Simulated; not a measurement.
Hs7+, configuration [Rn] 5f14 6d1. Method: Dirac Kohn-Sham, PBEsol, spin-unpolarised, spherical densities, finite nucleus; open shells fill j = l - 1/2 first; Fermi nuclear charge, rms radius 5.97 fm (estimated from 0.836 A^(1/3) + 0.57 fm); computed with a radial shooting solver on a logarithmic mesh with Libxc functionals.

Radial electron density D(r) = 4 pi r^2 rho(r):

r (bohr),D(r) (e/bohr)
0.002048,114.6
0.002753,142.3
0.003672,167.0
0.004936,184.6
0.006637,188.6
0.008923,178.4
0.012,163.3
0.01613,162.0
0.02169,185.5
0.02916,213.8
0.0392,209.1
0.0527,181.5
0.07085,192.8
0.09526,219.1
0.1271,179.1
0.1708,150.0
0.2297,168.8
0.3088,114.7
0.4151,67.17
0.5582,65.93
0.7504,46.59
1.009,25.53
1.356,11.26
1.824,2.899
2.452,0.3527
3.297,0.01744
4.432,0.0002500

D(r) has 5 maxima, at r = 0.00618, 0.0326, 0.0938, 0.224, 0.515 bohr, and minima at 0.0142, 0.0575, 0.163, 0.446 bohr, inside which lie 2.19, 10.62, 30.33, 63.60 electrons.

Time and hardware: the run behind this took 0.27 s (wall time) on one thread (processor not recorded).
